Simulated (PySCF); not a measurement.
## Bonding in `C1C[C@H]2CCC[C@@H](C1)C2`

Species: C9H16.
Atom-mapped SMILES: `[CH2:1]1[CH2:2][C@H:3]2[CH2:4][CH2:5][CH2:6][C@@H:7]([CH2:8]1)[CH2:9]2` (hydrogens: H10, H11 on C1; H12, H13 on C2; H14 on C3; H15, H16 on C4; H17, H18 on C5; H19, H20 on C6; H21 on C7; H22, H23 on C8; H24, H25 on C9)

Structure used (GFN2-xTB), in Å, numbered top down from 1:
```xyz
25
C9H16 angstrom
C      1.6252    0.2279   -0.8552
C      1.3069    1.3230    0.1585
C     -0.0765    1.1303    0.7905
C     -1.2112    1.2601   -0.2463
C     -1.9935   -0.0400   -0.4266
C     -1.0727   -1.2390   -0.6488
C      0.0588   -1.3208    0.3961
C      1.4439   -1.1566   -0.2399
C     -0.1128   -0.2409    1.4626
H      2.6537    0.3411   -1.2066
H      0.9745    0.3315   -1.7244
H      1.3617    2.3021   -0.3238
H      2.0578    1.3032    0.9527
H     -0.2030    1.9025    1.5575
H     -0.7952    1.5623   -1.2085
H     -1.9068    2.0449    0.0585
H     -2.6144   -0.2158    0.4537
H     -2.6686    0.0595   -1.2800
H     -0.6426   -1.1774   -1.6494
H     -1.6742   -2.1500   -0.6186
H      0.0289   -2.3029    0.8810
H      2.2014   -1.3048    0.5341
H      1.5957   -1.9244   -1.0025
H      0.7005   -0.3121    2.1885
H     -1.0483   -0.3798    2.0059
```

Bond orders from the PBE0/pcSseg-1 density (PySCF). Isolated species at its GFN2-xTB geometry, gas phase.

Problem. Where do the orders between heavy atoms depart from those drawn in the SMILES?

Solution. The largest departure is 0.058, at C4–C5 (drawn single, 1.058) and C5–C6 (drawn single, 1.058).

Problem. Give the Mayer order of every bond between heavy atoms, beside its length.

Solution. 
```csv
bond,drawn as,length (Å),Mayer order
C1–C2,single,1.526,1.034
C2–C3,single,1.533,1.027
C3–C4,single,1.542,0.964
C4–C5,single,1.528,1.058
C5–C6,single,1.528,1.058
C6–C7,single,1.542,0.964
C7–C8,single,1.533,1.027
C7–C9,single,1.527,1.028
C8–C1,single,1.526,1.034
C9–C3,single,1.528,1.028
```

By pair of heavy elements: C–C: lowest C3–C4 and C6–C7 (0.964, 1.542 Å), highest C4–C5 and C5–C6 (1.058, 1.528 Å). Bonds named together lie within 0.004.

Problem. And the bonds to hydrogen?

Solution. C–H: 0.94 to 0.96 (16 bonds).

Problem. Sum the orders of all bonds at each heavy atom with more than one neighbour and set the sums beside the valence in the SMILES.

Solution. C1 3.961 (drawn 4), C2 3.959 (drawn 4), C3 3.978 (drawn 4), C4 3.927 (drawn 4), C5 4.005 (drawn 4), C6 3.927 (drawn 4), C7 3.978 (drawn 4), C8 3.959 (drawn 4), C9 3.944 (drawn 4). Orders between atoms that aren't bonded are not in these sums.

For a closed shell the Mayer order of atoms A and B is Σ (PS)μν (PS)νμ over the basis functions μ on A and ν on B, with P the density and S the overlap matrix.

These values come from a run that also computed NMR shieldings. On one thread of an Arm Neoverse N1, shared host, this took 90 s of wall time.
